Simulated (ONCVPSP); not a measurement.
An odd input for ONCVPSP 4.0.1 (Ge)

Command:

```bash
oncvpsp.x < Ge.dat > Ge.out
```

Input:

```
# ATOM AND REFERENCE CONFIGURATION
# atsym  z   nc   nv     iexc    psfile
  Ge 32.00    5    3        3      upf
#
#   n    l    f
    1    0    2.00
    2    0    2.00
    2    1    6.00
    3    0    2.00
    3    1    6.00
    3    2   10.00
    4    0    2.00
    4    1    2.00
#
# PSEUDOPOTENTIAL AND OPTIMIZATION
# lmax
    2
#
#   l,   rc,      ep,       ncon, nbas, qcut
    0    1.50    0.00    3    3    3.70
    1    2.25    0.00    5    8    3.10
    2    1.30    0.00    4    8   10.60
#
# LOCAL POTENTIAL
# lloc, lpopt,  rc(5),   dvloc0
    4    5    0.85    6.00
#
# VANDERBILT-KLEINMAN-BYLANDER PROJECTORs
# l, nproj, debl
    0    1    3.30
    1    2    0.50
    2    2    0.40
#
# MODEL CORE CHARGE
# icmod, fcfact, rcfact
    1    0.40    0.00
#
# LOG DERIVATIVE ANALYSIS
# epsh1, epsh2, depsh
   -3.00    5.00    0.02
#
# OUTPUT GRID
# rlmax, drl
    6.00    0.01
#
# TEST CONFIGURATIONS
# ncnf
    4
# nvcnf
#   n    l    f
    3
    3    2   10.00
    4    0    2.00
    4    1    1.00
#
    3
    3    2   10.00
    4    0    2.00
    4    1    0.00
#
    3
    3    2   10.00
    4    0    1.00
    4    1    0.00
#
    3
    3    2    9.00
    4    0    2.00
    4    1    3.00
#
```

This is an input that runs to its end, with one change: nbas of l = 0 set to 3. The unchanged file is no sound one. Note: ghosts flagged at negative energy: s at -76.3 eV; GHOST(+) flagged for p at 109.1 eV. A true bound ghost makes a file unfit for plane-wave use.

Question: How does the run end?

Answer: The program refuses the input: "test_data: must have ncon+2 <= nbas <= ncon+5, l= 0".

```
ONCVPSP  (Optimized Norm-Conservinng Vanderbilt PSeudopotential)
scalar-relativistic version 4.0.1

test_data: must have ncon+2 <= nbas <= ncon+5, l=   0
ERROR: test_data found   1 ERROR; stopping
```
